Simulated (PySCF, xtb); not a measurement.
Si(All)(F)(H)2 (C3H7FSi), SMILES C=CC[SiH2]F. One conformer was computed; it need not be the lowest.

Harmonic wavenumbers (cm⁻¹) from GFN2-xTB in xtb at its own minimum, in rising order: 51, 76, 157, 254, 409, 473, 572, 593, 722, 756, 773, 797, 815, 885, 956, 1021, 1054, 1177, 1213, 1301, 1414, 1457, 1713, 2320, 2343, 2953, 2976, 3051, 3098, 3126.

Problem. What does B3LYP-D3(BJ)/def2-SVP (PySCF 2.14.0) give at its own minimum? (An estimate is asked for; the answer gives what the named calculation found.)

Solution. 62, 74, 175, 272, 420, 510, 596, 739, 757, 844, 859, 929, 933, 943, 971, 1024, 1043, 1176, 1202, 1314, 1414, 1440, 1709, 2241, 2250, 3039, 3097, 3131, 3140, 3231. Paired by order, the mean absolute difference is 49 cm⁻¹ and the zero-point energies are 55.0 and 56.5 kcal/mol.
